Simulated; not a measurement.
Calculated with an electronic-structure code (gas phase, PBE0-D4/def2-TZVP geometries, no zero-point term in ΔE). CCSD(T)/CBS is the MP2 limit (def2-TZVPP, def2-QZVPP) plus CCSD(T) − MP2 in def2-TZVPP, frozen cores. Functionals use def2-TZVPP. B3LYP here is the variant with VWN-RPA as its local correlation; programs differ in this. def2 core potentials past Kr. For Sn outer-core shells are correlated without core-valence functions, which leaves a few kJ/mol of doubt a bond. One conformer a species, not always the lowest.

Consider the formal exchange of groups at a C–Si bond: `C=C[Si@H](O)[Si@@H](O)Cl` + `[F][SnH3]` → `C=[CH][SnH2][F]` + `O[SiH2][SiH](O)Cl`.

`C=C[Si@H](O)[Si@@H](O)Cl`:

```xyz
14

C     2.181   -0.596    0.792
C     1.334   -1.368    0.117
Si   -0.422   -0.903   -0.246
O    -0.703   -1.281   -1.831
Si   -0.788    1.390    0.114
O    -2.266    1.694   -0.543
Cl   -0.797    1.802    2.145
H     3.197   -0.910    1.013
H     1.901    0.385    1.167
H     1.684   -2.341   -0.226
H    -1.365   -1.653    0.636
H    -1.593   -1.137   -2.158
H     0.230    2.321   -0.445
H    -2.591    2.596   -0.536
```

`[F][SnH3]`:

Z-matrix (Å, degrees):
```
Sn
F 1 1.926
H 1 1.701 2 104.7
H 1 1.701 2 104.7 3 -120.0
H 1 1.701 2 104.7 3 120.0
```

`C=[CH][SnH2][F]`:

Z-matrix (Å, degrees):
```
Sn
C 1 2.111
F 1 1.930 2 106.0
H 1 1.705 2 111.0 3 113.9
H 1 1.703 2 115.3 3 -113.7
C 2 1.328 1 121.5 3 -115.6
H 2 1.087 1 119.0 3 64.6
H 6 1.087 2 121.8 1 -179.8
H 6 1.087 2 122.5 1 0.5
```

`O[SiH2][SiH](O)Cl`:

Cartesian coordinates in Å:
```
O -0.462 0.639 -1.989
Si 0.758 -0.127 -1.184
Si 0.042 -0.376 1.038
O -0.990 0.901 1.189
Cl -0.978 -2.149 1.327
H -1.020 1.206 -1.452
H 2.022 0.664 -1.207
H 1.006 -1.430 -1.848
H 1.076 -0.356 2.106
H -1.454 1.027 2.019
```

Q: Is it downhill or uphill in electronic energy at CCSD(T)/CBS, and by how much? (An estimate is asked.)

A: The calculation gave: Uphill: ΔE = +3.6 kcal/mol.

Q: What do these levels give: PBE-D4, r2SCAN-D4, PBE0-D4, B3LYP-D4, ωB97M-V, B2PLYP, PBE, HF/def2-TZVPP, MP2/def2-TZVPP, CCSD/def2-TZVPP, HF/def2-QZVPP, SCS-MP2/def2-QZVPP? (Best estimate.)

A: Computed: PBE-D4 5.3, r2SCAN-D4 5.5, PBE0-D4 5.6, B3LYP-D4 5.5, ωB97M-V 5.3, B2PLYP 4.0, PBE 4.4, HF/def2-TZVPP 4.4, MP2/def2-TZVPP 3.7, CCSD/def2-TZVPP 4.2, HF/def2-QZVPP 4.3, SCS-MP2/def2-QZVPP 3.3 kcal/mol.

Largest T1 diagnostic among the species: 0.014.

The D4 term adds +1.4 kcal/mol with B3LYP and +0.9 kcal/mol with PBE0; it sums over pairs of atoms, weighted by their polarisabilities, and B3LYP, whose exchange is more repulsive, gets the larger term.

Wall times of runs on species here (5 to 14 atoms): PBE0-D4/def2-TZVPP single point (4 runs), 0.75 to 3.5 s each on 2 to 4 threads, plus one NVIDIA H100 GPU for one of the runs; r2SCAN-D4/def2-TZVPP single point (4 runs), 1.1 to 5.5 s each on 2 to 4 threads, plus one NVIDIA H100 GPU for one of the runs; MP2/def2-QZVPP single point (4 runs), 3.6 to 21 s each on 2 to 4 threads, plus one NVIDIA H100 GPU for one of the runs; PBE0-D4/def2-TZVP vibrational analysis (2 runs), 22 to 35 s each on 2 to 4 threads. They ran on various AMD EPYC and Arm Neoverse processors (where recorded). Some hosts and some GPUs were shared, and the program was a development build.
